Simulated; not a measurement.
Polarisability of the lawrencium ion Lr+, [Rn] 5f14 7s2, at imaginary frequency. Calculated with a radial shooting solver on a logarithmic mesh with Libxc functionals: scalar-relativistic Kohn-Sham, exchange-only LDA, spin-polarised, spherical densities, finite nucleus; Fermi nuclear charge, rms radius 5.95 fm (estimated from 0.836 A^(1/3) + 0.57 fm). Response by self-consistent Sternheimer equations with the Hartree and adiabatic exchange-only LDA kernel, the relativistic mass of each level held fixed and spin-orbit coupling left out.

| w (hartree) | alpha1(iw) (bohr^3) | alpha2(iw) (bohr^5) |
|---|---|---|
| 0.00266 | 48.05 | 679.2 |
| 0.0143 | 47.89 | 675.0 |
| 0.0360 | 47.02 | 652.6 |
| 0.0697 | 44.43 | 591.5 |
| 0.118 | 39.10 | 486.6 |
| 0.186 | 31.19 | 363.5 |
| 0.280 | 22.59 | 252.4 |
| 0.413 | 15.38 | 164.6 |
| 0.605 | 10.24 | 100.8 |
| 0.892 | 6.793 | 58.05 |
| 1.35 | 4.413 | 31.35 |
| 2.12 | 2.670 | 15.55 |
| 3.59 | 1.396 | 6.660 |
| 6.94 | 0.5518 | 2.169 |
| 17.5 | 0.1244 | 0.4027 |

Static values: alpha1 = 48.06 bohr^3 (7.121 angstrom^3; uncoupled 85.44), alpha2 = 679.4 bohr^5, alpha3 = 7488 bohr^7. C6 = 494.5, C8 = 29640, triple-dipole C9 = 16310 atomic units. One-pole (London) frequency 4 C6 / (3 alpha1^2) = 0.286 hartree, against 0.393 for minus the highest occupied eigenvalue.

Timing: the run behind this took 2.8 s of wall time on one thread (processor not recorded).
